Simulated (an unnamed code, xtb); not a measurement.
One start, two levels: H6S2Si2 (intended: SMILES S[SiH2][SiH2]S), torsions set: S1-Si2-Si3-S4 = -60 deg, H5-S1-Si2-Si3 = -60 deg, Si2-Si3-S4-H10 = -60 deg.

```xyz
10

S     -0.9796    -0.1804    -2.2884
Si     0.3410    -0.8578    -0.7383
Si    -0.1110     0.2411     1.1521
S      0.1702     2.3450     0.8358
H     -2.1181    -0.5807    -1.5644
H      1.7334    -0.5964    -1.1320
H      0.1500    -2.2999    -0.5243
H      0.7941    -0.2212     2.2146
H     -1.5048    -0.0145     1.5442
H      1.5249     2.1646     0.5005
```
Charge 0, spin multiplicity 1.

With GFN2-xTB (xtb) the first stationary point (minimum) lies 8.07 kcal/mol below the start; the intended bonds are there; point group C2.

### Question
What does B3LYP (VWN5)/def2-TZVP, restricted in the unnamed code give from the same start?

### Answer
The same connectivity: the first stationary point (minimum) lies 5.66 kcal/mol below the start; the intended bonds are there; point group C2.
Distances (Å): S1–Si2 2.157, S1–H5 1.345, Si2–Si3 2.356, Si2–H6 1.483, Si2–H7 1.487, Si3–S4 2.157, Si3–H8 1.487, Si3–H9 1.483, S4–H10 1.345; angles (°): Si2–S1–H5 95.5, S1–Si2–Si3 113.2, S1–Si2–H6 104.1, S1–Si2–H7 111.3, Si3–Si2–H6 110.2, Si3–Si2–H7 109.4, H6–Si2–H7 108.5, Si2–Si3–S4 113.2, Si2–Si3–H8 109.4, Si2–Si3–H9 110.2, S4–Si3–H8 111.3, S4–Si3–H9 104.1, H8–Si3–H9 108.5, Si3–S4–H10 95.5. B3LYP (VWN5): Another start of this set ends 0.78 kcal/mol lower at this level (same bonds; that end against this one: another conformation or arrangement; C1). Bonds are judged by distance (1.2 times the sum of covalent radii, 1.32 for bridging hydrogen, 1.5 where pieces are held stiffly; atoms across a flat four-ring of two O, N, S or halogen bridges, and doubly bridged s-block atoms, are not joined).
